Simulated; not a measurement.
The numbers below are computed, except where a source is named.
Tb+, 64 electrons, occupied as [Xe] 4f9 6p1 (not the ground configuration). Level of theory: Dirac Kohn-Sham, SOGGA, spin-unpolarised, spherical densities, finite nucleus; open shells fill j = l - 1/2 first; Fermi nuclear charge, rms radius 5.06 fm (a radial shooting solver on a logarithmic mesh with Libxc functionals).

Unscreened Slater integrals over Kohn-Sham orbitals (hartree). Large and small components are both included. Empty in this configuration: 6s1/2.

\begin{tabular}{lr}
integral & value \\ \hline
F0(6p1/2,6p1/2) & 0.19278 \\
F0(6p1/2,4f7/2) & 0.25167 \\
G4(6p1/2,4f7/2) & 0.0070886 \\
F0(6p1/2,4f5/2) & 0.25191 \\
G2(6p1/2,4f5/2) & 0.0077749 \\
F0(6p1/2,5p3/2) & 0.24332 \\
G2(6p1/2,5p3/2) & 0.012475 \\
F0(6p1/2,6s1/2) & 0.21101 \\
G1(6p1/2,6s1/2) & 0.13485 \\
F0(4f7/2,4f7/2) & 1.0447 \\
F2(4f7/2,4f7/2) & 0.47866 \\
F4(4f7/2,4f7/2) & 0.29704 \\
F6(4f7/2,4f7/2) & 0.21281 \\
F0(4f7/2,4f5/2) & 1.0543 \\
F2(4f7/2,4f5/2) & 0.48377 \\
F4(4f7/2,4f5/2) & 0.30034 \\
G2(4f7/2,4f5/2) & 0.48270 \\
G4(4f7/2,4f5/2) & 0.29971 \\
G6(4f7/2,4f5/2) & 0.21476 \\
F0(4f7/2,5p3/2) & 0.67123 \\
F2(4f7/2,5p3/2) & 0.23234 \\
G2(4f7/2,5p3/2) & 0.13024 \\
G4(4f7/2,5p3/2) & 0.097883 \\
F0(4f7/2,6s1/2) & 0.31063 \\
G3(4f7/2,6s1/2) & 0.012602 \\
F0(4f5/2,4f5/2) & 1.0641 \\
F2(4f5/2,4f5/2) & 0.48905 \\
F4(4f5/2,4f5/2) & 0.30375 \\
F0(4f5/2,5p3/2) & 0.67406 \\
F2(4f5/2,5p3/2) & 0.23072 \\
G2(4f5/2,5p3/2) & 0.12708 \\
G4(4f5/2,5p3/2) & 0.095908 \\
F0(4f5/2,6s1/2) & 0.31103 \\
G3(4f5/2,6s1/2) & 0.012120 \\
F0(5p3/2,5p3/2) & 0.56451 \\
F2(5p3/2,5p3/2) & 0.30299 \\
F0(5p3/2,6s1/2) & 0.29693 \\
G1(5p3/2,6s1/2) & 0.024472 \\
F0(6s1/2,6s1/2) & 0.23882 \\
\end{tabular}

Cost: the calculation behind this took 0.26 s (wall time) on one thread (processor not recorded).
